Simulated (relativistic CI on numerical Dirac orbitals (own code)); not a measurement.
# Calculated levels, Hs³⁶⁺

These numbers are calculated, not measured: Dirac-Coulomb-Breit CI, orbitals from a KLI potential per configuration, model QED, unscaled Slater integrals (own radial code, finite nucleus).

Configuration list (outside the closed core [Kr] 4d10 4f14): 5s2 5p6 5d4, 5s2 5p6 5d3 5f, 5s2 5p5 5d5, 5s2 5p6 5d3 5g, 5s2 5p6 5d3 6s, 5s 5p6 5d5, 5s2 5p6 5d2 5f 6s, 5s2 5p6 5d3 6p, 5s 5p6 5d4 5f, 5s2 5p6 5d2 6s 6p, 5s2 5p6 5d3 6d, 5s2 5p6 5d2 6s2, 5s2 5p6 5d 5f 6s2, 5s2 5p6 5d 5g 6s2, 5s2 5p6 5d 6s2 6p, 5p6 5d6, 5p5 5d7. Double excitations out of closed p, d and f shells are left out; levels of such configurations are missing from the list, as are those of other unlisted configurations, and high levels can miss mixing partners.

The lowest level is 5s2 5p6 5d4 3P_0, with 61 % of that term; Hund's rules for 5s2 5p6 5d4 give 5D with J = 0, of which the calculation keeps J, while another term leads.

| No. | Configuration | Term | J | E (cm⁻¹) | % | Landé g | jj configuration (%) |
| --- | --- | --- | --- | --- | --- | --- | --- |
| 1 | 5s2 5p6 5d4 | 3P | 0 | 0 | 61 |  | 5d3/2^4 (99) |
| 2 | 5s2 5p6 5d4 | 5D | 1 | 230095 | 55 | 1.497 | 5d3/2^3 5d5/2 (99) |
| 3 | 5s2 5p6 5d4 | 3F | 4 | 264300 | 28 | 1.060 | 5d3/2^3 5d5/2 (99) |
| 4 | 5s2 5p6 5d4 | 5D | 2 | 271225 | 27 | 1.186 | 5d3/2^3 5d5/2 (97) |
| 5 | 5s2 5p6 5d4 | 3F | 3 | 279170 | 31 | 1.105 | 5d3/2^3 5d5/2 (98) |
| 6 | 5s2 5p6 5d4 | 5D | 2 | 483102 | 58 | 1.327 | 5d3/2^2 5d5/2^2 (98) |
| 7 | 5s2 5p6 5d4 | 5D | 0 | 483283 | 67 |  | 5d3/2^2 5d5/2^2 (99) |
| 8 | 5s2 5p6 5d4 | 3H | 4 | 493674 | 40 | 1.141 | 5d3/2^2 5d5/2^2 (99) |
| 9 | 5s2 5p6 5d4 | 5D | 3 | 496532 | 48 | 1.193 | 5d3/2^2 5d5/2^2 (97) |
| 10 | 5s2 5p6 5d4 | 3H | 5 | 508980 | 66 | 1.086 | 5d3/2^2 5d5/2^2 (100) |
| 11 | 5s2 5p6 5d4 | 1I | 6 | 519025 | 55 | 1.071 | 5d3/2^2 5d5/2^2 (100) |
| 12 | 5s2 5p6 5d4 | 3D | 1 | 519283 | 45 | 1.047 | 5d3/2^2 5d5/2^2 (98) |
| 13 | 5s2 5p6 5d4 | 3F | 3 | 527108 | 45 | 1.055 | 5d3/2^2 5d5/2^2 (99) |
| 14 | 5s2 5p6 5d4 | 3G | 4 | 531748 | 52 | 1.036 | 5d3/2^2 5d5/2^2 (99) |
| 15 | 5s2 5p6 5d4 | 3F | 2 | 534240 | 34 | 1.073 | 5d3/2^2 5d5/2^2 (99) |
| 16 | 5s2 5p6 5d4 | 3F | 2 | 566902 | 53 | 0.970 | 5d3/2^2 5d5/2^2 (99) |
| 17 | 5s2 5p6 5d4 | 3F | 4 | 579976 | 65 | 1.178 | 5d3/2^2 5d5/2^2 (99) |
| 18 | 5s2 5p6 5d4 | 1D | 2 | 612247 | 49 | 1.096 | 5d3/2^2 5d5/2^2 (98) |
| 19 | 5s2 5p6 5d4 | 1S | 0 | 655980 | 53 |  | 5d3/2^2 5d5/2^2 (94) |
| 20 | 5s2 5p6 5d4 | 5D | 4 | 747479 | 42 | 1.182 | 5d3/2 5d5/2^3 (98) |
| 21 | 5s2 5p6 5d4 | 3F | 3 | 749562 | 40 | 1.226 | 5d3/2 5d5/2^3 (99) |
| 22 | 5s2 5p6 5d4 | 3D | 1 | 762042 | 45 | 1.047 | 5d3/2 5d5/2^3 (99) |
| 23 | 5s2 5p6 5d4 | 3G | 5 | 768969 | 66 | 1.140 | 5d3/2 5d5/2^3 (100) |
| 24 | 5s2 5p6 5d4 | 3H | 6 | 772112 | 55 | 1.089 | 5d3/2 5d5/2^3 (100) |
| 25 | 5s2 5p6 5d4 | 3F | 2 | 787189 | 45 | 1.060 | 5d3/2 5d5/2^3 (98) |
| 26 | 5s2 5p6 5d4 | 3D | 3 | 793015 | 37 | 1.089 | 5d3/2 5d5/2^3 (99) |
| 27 | 5s2 5p6 5d4 | 1S | 0 | 810329 | 68 |  | 5d3/2 5d5/2^3 (93) |
| 28 | 5s2 5p6 5d4 | 3P | 1 | 828525 | 87 | 1.395 | 5d3/2 5d5/2^3 (99) |
| 29 | 5s2 5p6 5d4 | 3F | 3 | 830340 | 63 | 1.060 | 5d3/2 5d5/2^3 (100) |
| 30 | 5s2 5p6 5d4 | 1G | 4 | 833504 | 62 | 1.055 | 5d3/2 5d5/2^3 (99) |
| 31 | 5s2 5p6 5d4 | 1D | 2 | 840398 | 55 | 1.122 | 5d3/2 5d5/2^3 (96) |
| 32 | 5s2 5p6 5d4 | 3F | 4 | 1028266 | 45 | 1.174 | 5d5/2^4 (99) |
| 33 | 5s2 5p6 5d4 | 1D | 2 | 1051064 | 30 | 1.139 | 5d5/2^4 (98) |
| 34 | 5s2 5p6 5d4 | 3P | 0 | 1113508 | 57 |  | 5d5/2^4 (97) |
| 35 | 5p5 5d5(4P) | 5D° | 4 | 1463939 | 29 | 1.324 | 5p3/2^3 5d5/2 (95) |
| 36 | 5p5 5d5(2D) | 3P° | 2 | 1482778 | 24 | 1.254 | 5p3/2^3 5d5/2 (96) |
| 37 | 5p5 5d5(2D) | 3D° | 3 | 1515100 | 29 | 1.297 | 5p3/2^3 5d5/2 (95) |
| 38 | 5p5 5d5(2F) | 3D° | 1 | 1559541 | 31 | 0.870 | 5p3/2^3 5d5/2 (77) |
| 39 | 5p5 5d5(6S) | 7P° | 4 | 1679747 | 36 | 1.372 | 5p3/2^3 5d3/2^3 5d5/2^2 (92) |
| 40 | 5s2 5p5 5d5 | 5P° | 3 | 1703841 | 22 | 1.335 | 5p3/2^3 5d3/2^3 5d5/2^2 (95) |
| 41 | 5p5 5d5(4D) | 5F° | 5 | 1707292 | 33 | 1.263 | 5p3/2^3 5d3/2^3 5d5/2^2 (97) |
| 42 | 5p5 5d5(4D) | 5P° | 2 | 1708959 | 20 | 1.229 | 5p3/2^3 5d3/2^3 5d5/2^2 (93) |
| 43 | 5p5 5d5(2G) | 3H° | 6 | 1712760 | 37 | 1.192 | 5p3/2^3 5d3/2^3 5d5/2^2 (97) |
| 44 | 5p5 5d5(4D) | 5P° | 1 | 1716914 | 33 | 1.556 | 5p3/2^3 5d3/2^3 5d5/2^2 (96) |
| 45 | 5p5 5d5(4P) | 5D° | 3 | 1718908 | 26 | 1.262 | 5p3/2^3 5d3/2^3 5d5/2^2 (93) |
| 46 | 5p5 5d5(2F) | 3F° | 4 | 1724234 | 40 | 1.145 | 5p3/2^3 5d3/2^3 5d5/2^2 (95) |
| 47 | 5p5 5d5(2S) | 3P° | 2 | 1729795 | 27 | 1.334 | 5p3/2^3 5d3/2^3 5d5/2^2 (87) |
| 48 | 5p5 5d5(2H) | 3I° | 7 | 1732616 | 46 | 1.161 | 5p3/2^3 5d3/2^3 5d5/2^2 (98) |
| 49 | 5p5 5d5(2D) | 3F° | 4 | 1739225 | 23 | 1.127 | 5p3/2^3 5d3/2^3 5d5/2^2 (80) |
| 50 | 5p5 5d5(2F) | 3G° | 5 | 1747201 | 32 | 1.097 | 5p3/2^3 5d3/2^3 5d5/2^2 (85) |
| 51 | 5d3(2D) 5f | 3H° | 4 | 1750057 | 30 | 0.908 | 5d3/2^3 5f5/2 (74) |
| 52 | 5p5 5d5(2F) | 3F° | 3 | 1752236 | 29 | 1.199 | 5p3/2^3 5d3/2^3 5d5/2^2 (92) |
| 53 | 5d3(2D) 5f | 3F° | 2 | 1758572 | 28 | 0.940 | 5d3/2^3 5f5/2 (77) |
| 54 | 5p5 5d5(2G) | 3G° | 4 | 1761869 | 25 | 1.158 | 5p3/2^3 5d3/2^3 5d5/2^2 (95) |
| 55 | 5p5 5d5(2G) | 3H° | 6 | 1763811 | 45 | 1.145 | 5p3/2^3 5d3/2^3 5d5/2^2 (98) |
| 56 | 5p5 5d5(2G) | 3G° | 5 | 1764836 | 33 | 1.157 | 5p3/2^3 5d3/2^3 5d5/2^2 (95) |
| 57 | 5p5 5d5(4P) | 3D° | 2 | 1771490 | 26 | 1.131 | 5p3/2^3 5d3/2^3 5d5/2^2 (93) |
| 58 | 5p5 5d5(2F) | 3D° | 1 | 1776971 | 39 | 0.834 | 5p3/2^3 5d3/2^3 5d5/2^2 (93) |
| 59 | 5d3(2D) 5f | 3G° | 3 | 1782112 | 26 | 0.899 | 5d3/2^3 5f5/2 (65) |
| 60 | 5p5 5d5(4F) | 5D° | 0 | 1786740 | 43 |  | 5p3/2^3 5d3/2^3 5d5/2^2 (80) |
| 61 | 5p5 5d5(2G) | 3F° | 2 | 1788513 | 26 | 1.123 | 5p3/2^3 5d3/2^3 5d5/2^2 (89) |
| 62 | 5s2 5p5 5d5 | 3G° | 3 | 1801772 | 14 | 1.152 | 5p3/2^3 5d3/2^3 5d5/2^2 (78) |
| 63 | 5p5 5d5(4G) | 5F° | 1 | 1807302 | 22 | 1.049 | 5p3/2^3 5d3/2^3 5d5/2^2 (76) |
| 64 | 5p5 5d5(2D) | 3D° | 2 | 1812814 | 36 | 1.128 | 5p3/2^3 5d3/2^3 5d5/2^2 (86) |
| 65 | 5p5 5d5(2F) | 3G° | 5 | 1819273 | 40 | 1.109 | 5p3/2^3 5d3/2^3 5d5/2^2 (92) |
| 66 | 5p5 5d5(2D) | 3F° | 4 | 1820252 | 28 | 1.125 | 5p3/2^3 5d3/2^3 5d5/2^2 (84) |
| 67 | 5p5 5d5(2D) | 3P° | 1 | 1842216 | 36 | 1.022 | 5p3/2^3 5d3/2^3 5d5/2^2 (91) |
| 68 | 5p5 5d5(2F) | 3D° | 2 | 1843460 | 17 | 1.064 | 5p3/2^3 5d3/2^3 5d5/2^2 (67) |
| 69 | 5p5 5d5(2I) | 3H° | 4 | 1844708 | 15 | 1.003 | 5p3/2^3 5d3/2^3 5d5/2^2 (60) |
| 70 | 5p5 5d5(2D) | 3P° | 0 | 1847596 | 74 |  | 5p3/2^3 5d3/2^3 5d5/2^2 (93) |

Energies count from the lowest computed level; ° marks odd parity. Percentages are summed over parent terms; the parents shown are those of the largest component, closed shells are left out there. Filled j subshells are mostly left out of the jj labels.

The mean weight of the leading LS term, summed over parents, in these 70 levels is 41 %, and that of the leading jj configuration (from the same eigenvectors) 93 %, so jj coupling describes them better and the LS labels are nominal.

At this charge energies of transitions that change n are usually good to better than 1 %, and those within a shell (Δn = 0) to a few per cent. Terms inside the open d or f shell come out 10 to 20 % too wide with unscaled integrals.

LS names give the leading component of a level, which can be under half, so a name can repeat, a term be missing and a line seem to break the LS rules.

Cost: the calculation behind this took 1.8 s of wall time on one thread of AMD EPYC 9R45 (Zen 5). The host was shared with other jobs.
